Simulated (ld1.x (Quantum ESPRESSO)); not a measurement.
## Logarithmic derivatives: Be, TM

Be, norm-conserving Troullier–Martins (Kleinman–Bylander form), made with ld1.x (Quantum ESPRESSO) 7.5 (revPBE, scalar-relativistic). Core none, reference 1s2 2s2 2p0. Waves: 1s (bound): rc 0.40 bohr; 2p (bound, empty): rc 4.20 bohr. Local part: all-electron potential smoothed inside 3.70 bohr (lloc = -2). Core correction: none.

Occupied shells without a wave of their own: 2s. They enter only through the test configuration that unscreens the potential.

The phase is arctan(r·u′/u) with u = r·R(r), unwrapped; energies in Ry, scanned from -10 to 5 Ry. A pole is an energy at which the radial function vanishes at the test radius. The pseudo phase is shifted by a multiple of π to meet the all-electron one at the reference energy, and phase errors are pseudo minus all-electron; the curves can meet again beyond the range given. Levels narrower than the energy grid can be missing from the lists of poles.

**Question.** For each channel, where are the poles, and over which energies does the pseudopotential scatter like the atom?

**Answer.**

| channel | radius (bohr) | reference energy (Ry) | poles, all-electron | poles, pseudo | unbroken range about the reference energy with phases within 0.05 rad | phase error 1 Ry above the reference energy (rad) |
| --- | --- | --- | --- | --- | --- | --- |
| s | 4.57 | -7.82 | -0.32, 1.47, 4.33 | 0.07, 2.04 | below -0.7 | +0.000 |
| p | 4.57 | -0.15 | -0.00, 1.53, 4.04 | 0.00, 1.84 | below 0.4 | +0.342 |

The potential misses its own reference levels by up to 3.1 eV, so it is not fit for use.

Phases in the s channel:

| E (Ry) | all-electron | pseudo |
| --- | --- | --- |
| -10.00 | 1.501 | 1.501 |
| -9.76 | 1.500 | 1.500 |
| -9.52 | 1.499 | 1.499 |
| -9.28 | 1.498 | 1.498 |
| -9.04 | 1.497 | 1.497 |
| -8.80 | 1.496 | 1.496 |
| -8.56 | 1.495 | 1.495 |
| -8.32 | 1.494 | 1.494 |
| -8.08 | 1.493 | 1.493 |
| -7.84 | 1.492 | 1.492 |
| -7.60 | 1.490 | 1.490 |
| -7.36 | 1.489 | 1.489 |
| -7.12 | 1.488 | 1.488 |
| -6.88 | 1.486 | 1.486 |
| -6.64 | 1.485 | 1.485 |
| -6.40 | 1.483 | 1.483 |
| -6.16 | 1.481 | 1.481 |
| -5.92 | 1.480 | 1.480 |
| -5.68 | 1.478 | 1.478 |
| -5.44 | 1.475 | 1.475 |
| -5.20 | 1.473 | 1.473 |
| -4.96 | 1.471 | 1.471 |
| -4.72 | 1.468 | 1.468 |
| -4.48 | 1.465 | 1.465 |
| -4.24 | 1.462 | 1.462 |
| -4.00 | 1.459 | 1.459 |
| -3.76 | 1.455 | 1.455 |
| -3.52 | 1.451 | 1.451 |
| -3.28 | 1.446 | 1.446 |
| -3.04 | 1.441 | 1.441 |
| -2.80 | 1.435 | 1.435 |
| -2.56 | 1.428 | 1.428 |
| -2.32 | 1.420 | 1.420 |
| -2.08 | 1.411 | 1.411 |
| -1.84 | 1.399 | 1.399 |
| -1.60 | 1.384 | 1.384 |
| -1.36 | 1.364 | 1.365 |
| -1.12 | 1.334 | 1.337 |
| -0.88 | 1.282 | 1.294 |
| -0.64 | 1.131 | 1.208 |
| -0.40 | -1.270 | 0.920 |
| -0.16 | -1.752 | -1.026 |
| 0.08 | -1.924 | -1.576 |
| 0.32 | -2.278 | -1.735 |
| 0.56 | -3.594 | -1.902 |
| 0.80 | -4.367 | -2.346 |
| 1.04 | -4.569 | -3.853 |
| 1.28 | -4.663 | -4.417 |
| 1.52 | -4.724 | -4.575 |
| 1.76 | -4.776 | -4.653 |
| 2.00 | -4.833 | -4.704 |
| 2.24 | -4.916 | -4.747 |
| 2.48 | -5.099 | -4.789 |
| 2.72 | -5.919 | -4.841 |
| 2.96 | -7.334 | -4.925 |
| 3.20 | -7.622 | -5.124 |
| 3.44 | -7.722 | -6.117 |
| 3.68 | -7.775 | -7.393 |
| 3.92 | -7.810 | -7.636 |
| 4.16 | -7.837 | -7.725 |
| 4.40 | -7.861 | -7.774 |
| 4.64 | -7.883 | -7.806 |
| 4.88 | -7.907 | -7.830 |

Timing: the run behind this took 1.2 s on one thread (processor not recorded).
